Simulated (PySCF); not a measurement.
Which level of theory gave which numbers?

Species: ZnMeH, CH₄Zn (singlet state).
Structure used (PBE0-D3(BJ)/def2-SVP), in Å, numbered top down from 1:
```xyz
6
CH4Zn angstrom
Zn    -0.0093    0.0071   -1.2394
C      0.0026   -0.0004    0.7042
H     -0.4463    0.9173    1.1187
H      1.0297   -0.0721    1.0992
H     -0.5650   -0.8557    1.1070
H     -0.0117    0.0038   -2.7897
```

The closed-shell ground state was solved 3 times with PySCF (density fitting, gas phase), always in the pcSseg-1 (pcSseg-2 on Zn) basis (110 functions), with these functionals: B3LYP, PBE and PBE0.

```csv
row,total energy (Eh),HOMO (eV),LUMO (eV),dipole (D)
P,-1819.6146,-7.52,0.77,0.45
Q,-1819.5942,-6.36,-0.05,0.49
R,-1819.9806,-7.31,0.44,0.45
```

Question: Which functional belongs to which row?

Answer: P = PBE0, Q = PBE, R = B3LYP. By rising HOMO–LUMO gap: PBE (GGA) 6.31 eV; B3LYP (global hybrid, 20 % exact exchange) 7.75 eV; PBE0 (global hybrid, 25 % exact exchange) 8.29 eV. Total energies of different functionals aren't bounds to one another; each is stationary for its own functional.

Wall times with 6 atoms in the input: B3LYP/pcSseg-1 Zn:pcSseg-2 NMR shielding, 3.2 s; PBE0/pcSseg-1 Zn:pcSseg-2 NMR shielding, 5.1 s; PBE/pcSseg-1 Zn:pcSseg-2 NMR shielding, 5.2 s. They ran on one thread (processor not recorded). The times give a sense of scale, and aren't a controlled comparison.
